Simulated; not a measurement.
Q: All-electron atom: Pa33+ in [Kr] 4d10 4f12. Method: scalar-relativistic Kohn-Sham, SCAN, spin-polarised, spherical densities, finite nucleus; open shells are filled with parallel spins first (spin-orbit coupling, left out, can overturn this in heavy ions); meta-GGA in the generalised Kohn-Sham scheme; Fermi nuclear charge, rms radius 5.6995 fm; computed with a radial shooting solver on a logarithmic mesh with Libxc functionals. Some entries of the table are withheld. Estimate them.

| orbital | occ. | eigenvalue (hartree) | <r> (bohr) | r(max) (bohr) |
|---|---|---|---|---|
| 1s down | 1 | -4192.412 | 0.01388 | 0.008288 |
| 1s up | 1 | -4192.412 | 0.01388 | 0.008288 |
| 2s up | 1 | -813.3571 | 0.05822 | 0.04908 |
| 2s down | 1 | -813.3501 | 0.05822 | 0.04908 |
| 2p up | 3 | -684.9178 | 0.05409 | 0.04183 |
| 2p down | 3 | -684.9118 | 0.05409 | 0.04182 |
| 3s up | 1 | -233.2540 | 0.1499 | 0.1387 |
| 3s down | 1 | -233.1671 | 0.1499 | 0.1386 |
| 3p up | 3 | -197.2920 | 0.1538 | 0.1411 |
| 3p down | 3 | -197.1925 | 0.1538 | 0.1410 |
| 3d up | 5 | -165.5258 | 0.1399 | 0.1154 |
| 3d down | 5 | -165.4392 | 0.1398 | 0.1154 |
| 4s up | 1 | -85.84124 | 0.3208 | 0.3073 |
| 4s down | 1 | -85.66570 | 0.3210 | 0.3073 |
| 4p up | 3 | -73.77902 | 0.3422 | (1) |
| 4p down | 3 | -73.61364 | 0.3424 | (2) |
| 4d up | 5 | -61.48336 | (3) | 0.3275 |
| 4d down | 5 | -61.31792 | (4) | 0.3277 |
| 4f up | 7 | -48.67449 | (5) | 0.2809 |
| 4f down | 5 | -48.48837 | (6) | 0.2810 |

A: 
(1) 4p up r(max) (bohr): 0.3264
(2) 4p down r(max) (bohr): 0.3265
(3) 4d up <r> (bohr): 0.3505
(4) 4d down <r> (bohr): 0.3509
(5) 4f up <r> (bohr): 0.3373
(6) 4f down <r> (bohr): 0.3378

Cost: the calculation behind this took 0.2 s on one thread (processor not recorded).
